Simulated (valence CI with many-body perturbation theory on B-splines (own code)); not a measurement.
# Pa70+: calculated level list

Method: relativistic CI+MBPT: three valence electrons over a frozen Dirac-Fock core [Ar], a basis of 7 s, 7 p, 8 d, 6 f, 4 g, 1 h functions for each j, with the one-electron correlation potential Σ1 (screened to all orders), the two-electron term Σ2, the three-electron term Σ3, Breit, model QED; selected single and double excitations, second order for the rest, scaled by the run's own slope (own B-spline code, finite nucleus).

No measured spectrum was set against this ion. As an estimate, large intervals hold to a few tenths of a per cent, small ones and those within an open d or f shell to about a per cent. Excitations out of the core, of the other parity, are not computed and may begin above about 307 eV (a cautious bound); beyond it only levels of the ground parity were kept, without lifetimes. Only levels of the ground parity were solved; by the run's estimate the other parity begins above the list, which can be wrong where configurations are misplaced.

Levels 1 to 19 of 19, with energies above the lowest level, (3d3/2^3) J=3/2. "Leading %" is the weight of the configuration and term that name the level; weights of strongly mixed levels are sums over their largest components and can fall short. In the jj column 3d3/2^4 stands for four electrons in 3d with j = 3/2.

| No. | Configuration | Term | J | E (Ry) | Leading % | g | Second component | Leading jj |
| --- | --- | --- | --- | --- | --- | --- | --- | --- |
| 1 | 3d3 | 2D | 3/2 | 0.000 | 43 | 0.748 | 38 % 3d3 4F | 3d3/2^3 (100 %) |
| 2 | 3d3 | 4F | 5/2 | 13.563 | 78 | 1.051 | 19 % 3d3 2D | 3d3/2^2 3d5/2 (100 %) |
| 3 | 3d3 | 4P | 3/2 | 14.134 | 38 | 1.140 | 35 % 3d3 4F | 3d3/2^2 3d5/2 (100 %) |
| 4 | 3d3 | 2H | 9/2 | 14.397 | 50 | 1.012 | 40 % 3d3 2G | 3d3/2^2 3d5/2 (100 %) |
| 5 | 3d3 | 2G | 7/2 | 14.513 | 51 | 1.018 | 25 % 3d3 4F | 3d3/2^2 3d5/2 (99 %) |
| 6 | 3d3 | 4P | 1/2 | 14.651 | 55 | 1.757 | 45 % 3d3 2P | 3d3/2^2 3d5/2 (100 %) |
| 7 | 3d3 | 2D | 5/2 | 17.051 | 52 | 1.188 | 25 % 3d3 2F | 3d3/2^2 3d5/2 (99 %) |
| 8 | 3d3 | 4F | 7/2 | 27.900 | 72 | 1.127 | 26 % 3d3 2G | 3d3/2 3d5/2^2 (100 %) |
| 9 | 3d3 | 4F | 9/2 | 28.342 | 47 | 1.117 | 40 % 3d3 2H | 3d3/2 3d5/2^2 (100 %) |
| 10 | 3d3 | 4P | 3/2 | 28.912 | 40 | 1.079 | 36 % 3d3 2D | 3d3/2 3d5/2^2 (100 %) |
| 11 | 3d3 | 2H | 11/2 | 29.176 | 100 | 1.072 |  | 3d3/2 3d5/2^2 (100 %) |
| 12 | 3d3 | 2P | 1/2 | 29.191 | 55 | 1.544 | 45 % 3d3 4P | 3d3/2 3d5/2^2 (100 %) |
| 13 | 3d3 | 4P | 5/2 | 29.243 | 45 | 1.319 | 35 % 3d3 2D | 3d3/2 3d5/2^2 (99 %) |
| 14 | 3d3 | 2F | 7/2 | 30.122 | 74 | 1.066 | 24 % 3d3 2G | 3d3/2 3d5/2^2 (100 %) |
| 15 | 3d3 | 2F | 5/2 | 30.237 | 48 | 1.066 | 36 % 3d3 2D | 3d3/2 3d5/2^2 (100 %) |
| 16 | 3d3 | 2D | 3/2 | 32.262 | 85 | 0.840 | 11 % 3d3 2P | 3d3/2 3d5/2^2 (99 %) |
| 17 | 3d3 | 2G | 9/2 | 42.744 | 46 | 1.167 | 43 % 3d3 4F | 3d5/2^3 (100 %) |
| 18 | 3d3 | 2P | 3/2 | 44.108 | 46 | 1.162 | 36 % 3d3 2D | 3d5/2^3 (100 %) |
| 19 | 3d3 | 2D | 5/2 | 45.053 | 57 | 1.167 | 21 % 3d3 2F | 3d5/2^3 (99 %) |

The ionisation energy to 3d2 3F_2 of the next ion comes out as 8589.7 eV (NIST: 8590 ± 60 eV (theoretical)). All 19 levels together are meant to be complete up to 22.564 Ry.

Cost: the calculation behind this took 12 s on one thread of Intel Xeon at 2.3 GHz. The host was shared with other jobs.
